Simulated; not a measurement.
Q: All-electron atom: Rn in [Rn] (the NIST ground configuration). All-electron calculation, Dirac Kohn-Sham, LDA (Slater exchange, Perdew-Wang correlation), spin-unpolarised, spherical densities, finite nucleus; Fermi nuclear charge, rms radius 5.6915 fm. Program: a radial shooting solver on a logarithmic mesh with Libxc functionals. Some entries of the table are withheld. Estimate them.

| orbital | occ. | eigenvalue (hartree) | <1/r> (bohr^-1) | <r^2> (bohr^2) |
|---|---|---|---|---|
| 1s1/2 | 2 | -3611.737 | 109.1 | 0.0003158 |
| 2s1/2 | 2 | -657.1618 | 27.22 | 0.004703 |
| 2p1/2 | 2 | -632.8332 | 27.19 | 0.003280 |
| 2p3/2 | 4 | -531.8625 | 21.08 | 0.004454 |
| 3s1/2 | 2 | -161.1277 | 9.958 | 0.03043 |
| 3p1/2 | 2 | -149.9749 | 9.878 | 0.02750 |
| 3p3/2 | 4 | -127.1431 | 8.269 | 0.03374 |
| 3d3/2 | 4 | -108.8259 | 8.174 | 0.02554 |
| 3d5/2 | 6 | -104.0412 | 7.828 | 0.02722 |
| 4s1/2 | 2 | -38.36788 | 4.252 | 0.1439 |
| 4p1/2 | 2 | -33.43694 | 4.146 | 0.1447 |
| 4p3/2 | 4 | -27.68842 | 3.587 | 0.1745 |
| 4d3/2 | 4 | -19.65390 | 3.400 | (1) |
| 4d5/2 | 6 | -18.58254 | 3.278 | (2) |
| 4f5/2 | 6 | -8.08251 | 2.975 | 0.1938 |
| 4f7/2 | 8 | -7.82358 | 2.929 | 0.1993 |
| 5s1/2 | 2 | -7.37545 | 1.825 | 0.6625 |
| 5p1/2 | 2 | -5.58017 | 1.709 | 0.7396 |
| 5p3/2 | 4 | -4.36914 | 1.503 | 0.9028 |
| 5d3/2 | 4 | -1.79099 | 1.249 | 1.283 |
| 5d5/2 | 6 | -1.62769 | 1.203 | 1.372 |
| 6s1/2 | 2 | -0.80726 | 0.7014 | 3.914 |
| 6p1/2 | 2 | -0.38867 | (3) | 5.678 |
| 6p3/2 | 4 | -0.25562 | (4) | 7.740 |
| 7s1/2 | 0 | (5) | 0.1994 | 46.88 |

A: 
(1) 4d3/2 <r^2> (bohr^2): 0.1779
(2) 4d5/2 <r^2> (bohr^2): 0.1878
(3) 6p1/2 <1/r> (bohr^-1): 0.5819
(4) 6p3/2 <1/r> (bohr^-1): 0.4935
(5) 7s1/2 eigenvalue (hartree): -0.02836

Time and hardware: the calculation behind this needed 0.2 s on one thread (processor not recorded).
